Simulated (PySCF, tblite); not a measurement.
Isomers of [C7H9NO]+ (charge +1 and doublet state), one GFN2-xTB conformer each. Single-point energies are computed at B3LYP/pcH-1 (PySCF, gas phase, no added dispersion term), electronic only. GFN2-xTB treats the open shell by occupation alone, and not every SCF solution was tested for stability.

Problem. Rank them by B3LYP/pcH-1 energy, lowest first (kcal/mol).
A. `[CH3:1][O:2][c:3]1[cH:4][cH:5][cH:6][c:7]([NH2+:8])[cH:9]1` (charge +1 and doublet state) with C1–O2–C3–C4 180°, C6–C7–N8–H 180° and 0°
B. `[O+:1]=[CH:2][NH:3][C@@:4]12[C@H:5]3[CH2:6][C@@H:7]1[C@@H:8]2[CH2:9]3` (charge +1 and doublet state) with O1–C2–N3–C4 1°, C2–N3–C4–C5 179°
C. `[CH+:1]=[C:2][C@@H:3]1[CH2:4][CH2:5][NH:6][C:7](=[O:8])[CH2:9]1` (charge +1 and doublet state) with C2–C3–C4–C5 -178°, C3–C4–C5–N6 50°, C4–C5–N6–C7 -22°, C5–N6–C7–O8 -178°

Solution. A (0.0), C (64.3), B (68.1).

As drawn, the highest has a three-membered ring and a four-membered ring, which the lowest lacks. Neighbours under 5.0 kcal/mol apart ([CH+]=[C][C@@H]1CCNC(=O)C1 and [O+]=CN[C@@]12[C@H]3C[C@@H]1[C@@H]2C3) can change places with a better method, another conformer or zero-point energy. GFN2-xTB itself gives, in the same order: 0.0, 47.3, 41.2. Both levels put the same isomer lowest; measured from each level's own lowest isomer, the values differ by up to 26.9 kcal/mol ([O+]=CN[C@@]12[C@H]3C[C@@H]1[C@@H]2C3: 41.2 against 68.1).

Problem. What happens when harmonic zero-point energies from GFN2-xTB frequencies are added?

Solution. 
| SMILES | ZPE (kcal/mol) | electronic (kcal/mol) | with ZPE (kcal/mol) |
| --- | --- | --- | --- |
| COc1cccc([NH2+])c1 | 89.9 | 0.0 | 0.0 |
| [CH+]=[C][C@@H]1CCNC(=O)C1 | 89.0 | 64.3 | 63.4 |
| [O+]=CN[C@@]12[C@H]3C[C@@H]1[C@@H]2C3 | 90.3 | 68.1 | 68.5 |

The zero-point energies span 1.3 kcal/mol. The order is unchanged.

Wall-clock times with 18 atoms in the input, where recorded: PySCF (3 runs), 2.1 to 3.1 min each. They ran on one thread of Arm Neoverse N1 or Arm Neoverse V1 (where recorded). Some hosts were shared with other jobs, which can slow a run.
